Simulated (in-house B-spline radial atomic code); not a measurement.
## RPA and G0W0 on BLYP: the radium ion Ra²⁺

Configuration [Xe] 4f14 5d10 6s2 6p6, mean-field start BLYP. Computed with an all-electron radial atomic-structure program (B-spline basis): all electrons, scalar-relativistic (spin-free one-electron X2C), finite nucleus, each spin shell either full or empty, empty states to l = 9 with an (l + 1/2)⁻⁴ tail; G0W0 by contour deformation at full frequency.

Without the two-electron picture change, the correlation of inner shells comes somewhat too large for so heavy an element.

Spin-orbit coupling, left out, splits p levels strongly here.

Command:
```bash
python run_gw.py task.json out
```
Settings (radii: box in bohr, nucleus in fm):
```
Z                        88
electrons                86
configuration            [Xe] 4f14 5d10 6s2 6p6
hamiltonian              x2c
method                   b88,lyp
lmax                     9
rms_radius               5.7211
spin_polarised           False
box_radius               17.55
intervals                68
```

Time taken, with all properties: 9.8 s on 1 thread of Arm Neoverse N1, with other jobs on the host.

Energies (hartree):

```csv
term,value
mean-field total,-24982.38569
Hartree-Fock functional on these orbitals,-24974.07700
direct second order,-8.8285
second-order exchange,2.1679
SOSEX correction,2.0475
```

(1) What is the RPA correlation energy, and what remains with SOSEX?

Quasi-particle levels (eV):

| level | occupied | mean field | Σx - vxc | Σc | QP weight | G0W0 |
| --- | --- | --- | --- | --- | --- | --- |
| 6p | yes | -28.522 | -4.95 | ? | ? | ? |
| 7s | no | -12.714 | 3.67 | -1.21 | 0.967 | -10.259 |

G0W0 = mean field + (Σx - vxc) + Σc, with Σc (partial-wave tail included) taken at the quasi-particle energy. Only the outer levels were computed. Levels of low weight are left out.

(2) Where does G0W0 put 6p?

Answers

(1) RPA gives -7.7837 hartree (-2.46 eV per electron); RPA + SOSEX gives -5.7362, and the second-order doubles -6.6606 hartree (no singles). RPA lacks exchange-type terms and so overcorrelates at short range.

(2) At -34.11 eV, with Σc = -0.64 eV and a quasi-particle weight of 0.917. The tabulated removal energy is 31 ± 1.6 eV (NIST, tabulated theory); the calculation leaves out spin-orbit coupling, Breit and QED terms, and what these don't explain is the method's own error.
